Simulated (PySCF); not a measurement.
## Fr⁵⁶⁺ (francium, charge +56) across methods

[Ar] 3d10 4s2 4p1, 2P determinant. All numbers are calculated (PySCF 2.14, the spin-free X2C one-electron Hamiltonian (Gaussian nucleus), in an uncontracted even-tempered set (18 s from 7.7 bohr⁻², ratio 2.5; 14 p from 10 bohr⁻², ratio 2.5; 8 d from 18 bohr⁻², ratio 2.5; 4 f from 48 bohr⁻², ratio 2.7; 4 g from 72 bohr⁻², ratio 2.7)).

```csv
method,E (hartree),mean ε 4s α (eV),mean ε 4s β (eV),mean ε 4p α (eV),Σ⟨r²⟩ (bohr²),⟨S²⟩
UHF,-21747.84135,-3764.6,-3747.9,-3467.3,0.8544,0.751
PBE,-21751.37,-3730.7,-3724.4,-3435.4,0.8537,0.750
M06-2X,-21753.02,-3746.1,-3733.6,-3453.6,0.8542,0.750
LDA,-21736.39,-3730.6,-3724.5,-3435.3,0.8541,0.750
TPSSh,-21750.79,-3734.1,-3725.4,-3439.1,0.8540,0.750
r2SCAN,-21751.09,-3731.6,-3722.3,-3437.3,0.8542,0.750
```

Question: Estimate the same row for PBE0.

Answer: E (hartree) = -21750.92; mean ε 4s α (eV) = -3739.5; mean ε 4s β (eV) = -3730.7; mean ε 4p α (eV) = -3443.7; Σ⟨r²⟩ (bohr²) = 0.8538; ⟨S²⟩ = 0.750.

Spin-orbit coupling, absent here, splits the open shell strongly.

Time and hardware: 7 timed runs behind this took 0.99 to 9.6 s of wall time each (median 3.2 s), on 2 threads of Arm Neoverse V2. The hosts were shared, so the times are rough. Work shared with other runs, such as the integrals, isn't counted.
